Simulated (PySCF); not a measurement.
Compound: Ag(dadH)F2, C2H4AgF2N2 (doublet state).
Structure used (PBE0-D3(BJ)/def2-SVP), in Å, numbered top down from 1:
```xyz
11
C2H4AgF2N2 angstrom
Ag    -1.2027   -1.1826   -0.0059
N      1.0245   -0.8694    0.0659
C      1.4255    0.3322   -0.0037
C      0.3945    1.4061    0.0255
N     -0.8220    1.0538   -0.0525
H      1.7387   -1.5980    0.0310
H      2.4842    0.6221   -0.0808
H      0.7282    2.4516    0.1082
H     -1.5182    1.7996   -0.0183
F     -3.1679   -0.9483   -0.0032
F     -0.9867   -3.1527   -0.0353
```

Method: PySCF 2.14.0, PBE0-D3(BJ)/def2-SVP geometry optimisation, gas phase, def2 core potentials past Kr.

Masses are those of the commonest isotopes; rigid-rotor values at the optimised geometry. The values belong to one conformer.

Problem. Give the principal moments of inertia and the rotational constants in GHz.

Solution. Ia = 168.95, Ib = 359.48, Ic = 528.17 u·Å²; 505379 MHz·u·Å²/I gives 2991, 1406 and 956.8 MHz, that is A = 2.9913, B = 1.4058, C = 0.9568 GHz.

Problem. Classify the top.

Solution. An asymmetric top; Ray's κ = -0.559.

Problem. What does the inertial defect say?

Solution. Not planar: Δ = Ic − Ia − Ib = -0.26 u·Å². For a rigid frame Δ = −2 Σ m c², so Σ m c² = 0.13 u·Å² lies off the ab plane: 0.02 from hydrogen and 0.11 from heavier atoms. The atom farthest from that plane is 0.11 Å away.

Problem. Give the other two planar moments, Paa and Pbb, and the rms extents of the mass along the axes.

Solution. Paa = Σ m a² = (Ib + Ic − Ia)/2 = 359.35 and Pbb = Σ m b² = (Ia + Ic − Ib)/2 = 168.82 u·Å². With the mass M = 200.94 u, the rms extents √(P/M) along a, b and c are 1.34, 0.92, 0.03 Å.

Problem. Where do the levels up to J = 3 lie, in K?

Solution. Above 0(0,0), as E/k:
J = 1: 1(0,1) 0.113, 1(1,1) 0.189, 1(1,0) 0.211
J = 2: 2(0,2) 0.336, 2(1,2) 0.395, 2(1,1) 0.459, 2(2,1) 0.688, 2(2,0) 0.692
J = 3: 3(0,3) 0.661, 3(1,3) 0.700, 3(1,2) 0.829, 3(2,2) 1.028, 3(2,1) 1.047, 3(3,1) 1.464, 3(3,0) 1.465

Problem. Predict some low-J microwave lines.

Solution. The dipole components are |μa| = 12.14 D, |μb| = 0.02 D, |μc| = 0.01 D. The squared components, which scale the intensities, stand as 1.00 : 0.00 : 0.00 (a : b : c). Some of the stronger lines:

| type | branch | J(Ka,Kc) | MHz | lower level (cm⁻¹) |
| --- | --- | --- | --- | --- |
| a | Q | 2(1,1) ← 2(1,2) | 1347 | 0.274 |
| a | R | 1(0,1) ← 0(0,0) | 2363 | 0.000 |
| a | Q | 3(1,2) ← 3(1,3) | 2684 | 0.487 |
| a | Q | 4(1,3) ← 4(1,4) | 4424 | 0.767 |
| a | R | 2(0,2) ← 1(0,1) | 4643 | 0.079 |
| a | R | 2(1,1) ← 1(1,0) | 5174 | 0.147 |
| a | R | 3(2,2) ← 2(2,1) | 7088 | 0.478 |
| a | R | 3(2,1) ← 2(2,0) | 7402 | 0.481 |
| a | R | 3(1,2) ← 2(1,1) | 7704 | 0.319 |
| a | R | 4(2,3) ← 3(2,2) | 9386 | 0.714 |
| a | R | 4(2,2) ← 3(2,1) | 10084 | 0.728 |

For this open shell read J as N, the rotation without spin; fine and hyperfine splittings come on top. Whether it is a minimum is left open (no frequencies). ⟨S²⟩ = 0.757 (exact for a doublet: 0.75). These are rigid-rotor constants of the computed structure; measured ground-state constants (B0) also hold zero-point vibration. Quadrupole hyperfine structure (14N) is left out.

Run time: the PBE0-D3(BJ)/def2-SVP geometry optimisation behind this (11 atoms in its input) needed 6.4 min (wall time) on one thread of Intel Xeon Platinum 8488C, with a peak memory of 0.6 GiB. The host was shared, so the time is rough.
